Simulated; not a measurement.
Mo(SeMe2)(CO)5 (C₇H₆MoO₅Se), relaxed as a singlet with RKS r2SCAN-D4/def2-SVP, starting from the GFN2-xTB geometry. Force threshold 0.03 eV/Å.

In the def2 sets Mo takes a core potential; there is no spin–orbit coupling.

Start:

Cartesian coordinates in Å:
```
Mo -0.809 0.921 0.381
Se 0.115 -1.506 0.185
C 1.991 -1.440 0.685
C 0.388 -1.860 -1.705
H 2.489 -0.643 0.133
H 2.450 -2.405 0.466
H 2.041 -1.242 1.755
H 0.956 -1.042 -2.151
H 0.921 -2.804 -1.816
H -0.593 -1.932 -2.173
C -1.505 2.736 0.541
O -1.913 3.795 0.643
C -2.294 0.264 1.497
O -3.166 -0.076 2.140
C 0.673 1.561 -0.736
O 1.532 1.932 -1.387
C -1.904 0.641 -1.227
O -2.547 0.504 -2.156
C 0.278 1.204 1.995
O 0.899 1.392 2.929
```

```json
{"step": "1", "energy (eV)": "-84771.5635", "largest force component (eV/Å)": "2.079", "SCF passes": "27"}
{"step": "2", "energy (eV)": "-84771.9523", "largest force component (eV/Å)": "0.375", "SCF passes": "23"}
{"step": "3", "energy (eV)": "-84771.9693", "largest force component (eV/Å)": "0.179", "SCF passes": "23"}
{"step": "4", "energy (eV)": "-84771.9731", "largest force component (eV/Å)": "0.026", "SCF passes": "24"}
```

Force components are those of the run's own axes.

End:

| atom | x (Å) | y (Å) | z (Å) |
| --- | --- | --- | --- |
| Mo1 | -0.818 | 0.923 | 0.388 |
| Se2 | 0.112 | -1.576 | 0.199 |
| C3 | 2.002 | -1.446 | 0.679 |
| C4 | 0.397 | -1.864 | -1.712 |
| H5 | 2.479 | -0.641 | 0.104 |
| H6 | 2.491 | -2.411 | 0.487 |
| H7 | 2.044 | -1.214 | 1.751 |
| H8 | 0.979 | -1.032 | -2.133 |
| H9 | 0.915 | -2.821 | -1.861 |
| H10 | -0.595 | -1.900 | -2.182 |
| C11 | -1.521 | 2.775 | 0.542 |
| O12 | -1.927 | 3.853 | 0.632 |
| C13 | -2.363 | 0.245 | 1.550 |
| O14 | -3.242 | -0.112 | 2.203 |
| C15 | 0.729 | 1.568 | -0.772 |
| O16 | 1.609 | 1.917 | -1.432 |
| C17 | -1.954 | 0.634 | -1.285 |
| O18 | -2.597 | 0.483 | -2.230 |
| C19 | 0.312 | 1.220 | 2.065 |
| O20 | 0.949 | 1.400 | 3.009 |

By distances, no bond broke or formed. The bond that changes most is Mo1–C13, from 1.97 to 2.05 Å (atoms count from 1).

No frequencies were taken in this run, so the end may be a saddle point.

Run time 23 s (2 threads of AMD EPYC 7R13 on a shared host and a share (18 GiB) of an NVIDIA H100 80GB HBM3), peak host memory 0.96 GiB.
